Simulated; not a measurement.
Results of a calculation; reference values are marked as such.
Fr35+, configuration [Kr] 4d10 4f6 (the NIST ground configuration). Code: a radial shooting solver on a logarithmic mesh with Libxc functionals. Model: non-relativistic Kohn-Sham, LDA (Slater exchange, Perdew-Wang correlation), spin-unpolarised, spherical densities, point nucleus; relativity is left out, which matters for an element this heavy.

Normalised radial functions P(r) = r R(r), r in bohr:

```
   r/bohr * 4s (the largest magnitude, 1.97, reaches the edge; | marks zero)
0.0006522                             |*
0.0008291                             |*
 0.001063                             | *
 0.001351                             | *
 0.001717                             |  *
 0.002183                             |  *
 0.002775                             |   *
 0.003556                             |    *
 0.004521                             |     *
 0.005747                             |     *
 0.007306                             |      *
 0.009362                             |      *
   0.0119                             |     *
  0.01513                             |    *
  0.01923                             | *
  0.02445                           * |
  0.03133                       *     |
  0.03983                   *         |
  0.05063                  *          |
  0.06437                     *       |
  0.08249                             *
   0.1049                             |         *
   0.1333                             |               *
   0.1695                             |            *
   0.2154                            *|
   0.2761          *                  |
   0.3509  *                          |
   0.4461      *                      |
   0.5672                *            |
   0.7268                         *   |
   0.9239                            *|
    1.175                             *
```

4s: eigenvalue -2036.9 eV, 3 radial nodes at r = 0.0221, 0.0829, 0.212 bohr, <r> = 0.375 bohr, 90 % of the charge inside 0.531 bohr.

Timing: the calculation behind this needed 0.12 s on one thread (processor not recorded).
